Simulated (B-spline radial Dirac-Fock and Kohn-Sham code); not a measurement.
**Internal conversion coefficients of Po at 100 keV**

Z = 84 (polonium), transition energy 100 keV. The computed values come from an atomic code on a B-spline grid: a Dirac-Hartree-Slater potential of the neutral atom with a Latter tail (no hole, which puts coefficients of high multipoles low close above an edge), finite nucleus with surface currents. Subshells that would emit electrons below 1 keV are left out.

The run's input, task.json:

```json
{"items": [{
  "Z": 84,
  "q": 0,
  "cfg": [[1, 0, 2], [2, 0, 2], [2, 1, 6], [3, 0, 2], [3, 1, 6], [3, 2, 10], [4, 0, 2], [4, 1, 6], [4, 2, 10], [4, 3, 14], [5, 0, 2], [5, 1, 6], [5, 2, 10], [6, 0, 2], [6, 1, 4]],
  "A": 209,
  "rrms": 5.5628,
  "do": "conversion",
  "gamma": [100],
  "edges": {"K": 93105.0, "L1": 16939.0, "L2": 16244.0, "L3": 13814.0, "M1": 4149.0, "M2": 3854.0, "M3": 3302.0, "M4": 2798.0, "M5": 2683.0, "N1": 995.0, "N2": 851.0, "N3": 705.0, "N4": 500.0, "N5": 473.0, "N6": 184.0, "N7": 184.0, "O1": 177.0, "O2": 132.0, "O3": 104.0}
}]}
```

Run with: `python xray2_run.py task.json out`

```
subshell  electron energy (keV)        E1      E5        M1        M2      M5
       K                   6.89     0.355  0.0405      9.13      56.1    31.5
      L1                  83.06    0.0400     573      1.46      18.9   10800
      L2                  83.76    0.0179   15600     0.160      2.21    2480
      L3                  86.19    0.0174    9380    0.0118      4.74   77600
      M1                  95.85   0.00905     219     0.342      4.86    4380
      M2                  96.15   0.00412    5360    0.0416     0.617     938
      M3                  96.70   0.00419    2970   0.00309      1.33   29800
      M4                  97.20  0.000269    2190  0.000185    0.0214     836
      M5                  97.32  0.000307    1760  0.000110   0.00161    4480
      N1                  99.00   0.00236    65.2    0.0900      1.31    1310
      N2                  99.15   0.00104    1490    0.0108     0.163     267
      N3                  99.30   0.00106     797  0.000790     0.347    8360
      N4                  99.50  7.35e-05     647  5.15e-05   0.00611     251
      N5                  99.53  8.33e-05     515  3.04e-05  0.000449    1340
      N6                  99.82  7.29e-07    3.23  2.83e-07  4.77e-06    3.78
      N7                  99.82  8.95e-07    3.86  2.63e-07  2.53e-06    5.35
   total                            0.454   42300      11.3      91.1  145000
```

**Question.** For a pure E1 transition, what fraction of decays emits a photon?

**Answer.** 1/(1 + α) = 0.688 with the total α = 0.454; the total includes the outer subshells that are not listed.
